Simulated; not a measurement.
The same ligand exchange along the group B, Ga, In.

Gas-phase electronic energies from the program, PBE0-D4/def2-TZVP geometries. CCSD(T)/CBS is the MP2 limit (def2-TZVPP, def2-QZVPP) plus CCSD(T) − MP2 in def2-TZVPP, frozen cores. This one scheme is used for every species. DFT in def2-TZVPP. def2 core potentials past Kr. For Ga, In outer-core shells are correlated without core-valence functions, which leaves a few kJ/mol of doubt a bond. Scalar relativity is left out up to krypton. One conformer a species, not always the lowest.

```
                                                      reaction  CCSD/CBS(def2) (eV)  ωB97M-V (eV)
                            `COB(C)N` + NH₃ → `CB(N)N` + CH₃OH                 0.31          0.32
`C[O][Ga]([CH3])[NH2]` + NH₃ → `[CH3][Ga]([NH2])[NH2]` + CH₃OH                 0.22          0.25
`C[O][In]([CH3])[NH2]` + NH₃ → `[CH3][In]([NH2])[NH2]` + CH₃OH                 0.23          0.24
```

Give the CCSD(T)/CBS values in the same order. (An estimate is asked.)

The program gave: 0.33, 0.23, 0.25 eV.

Largest T1 diagnostic: 0.015, for `C[O][In]([CH3])[NH2]`.

Wall times of runs on species here: PBE0-D4/def2-TZVP vibrational analysis (7 runs), 7.5 s to 3.9 min each. They ran on 2 to 4 threads of AMD EPYC 7R13 (where recorded), plus one NVIDIA H100 GPU for 2 of the runs. Some shared hosts and GPUs; development build.
